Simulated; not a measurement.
HLiO, charge +1, doublet, at a GFN2-xTB geometry (such geometries of metal compounds can be far from the true shape) (a state made from the parent by changing its charge; the spin is typed, not shown lowest).

Input for the program:
Input:
```yaml
crystal:
  periodic: [false, false, false]
  atoms:
    - {symbol: Li, position_ang: [-0.00000000, -0.00000000, -1.42494255]}
    - {symbol: O, position_ang: [0.00000000, 0.00000000, 0.36662930]}
    - {symbol: H, position_ang: [0.00000000, 0.00000000, 1.34179325]}
basis:
  gaussian:
    orbitals: cc-pVDZ
hamiltonian:
  xc: pbe0
total_charge: 1
magnetization: {spin_polarized: true, initial_magnetization: 1}
```

Task: What does this run give for the total energy, <S^2>, number of basis functions?

Result: 
- total energy: -82.959633 Ha
- <S^2>: 0.752
- number of basis functions: 33
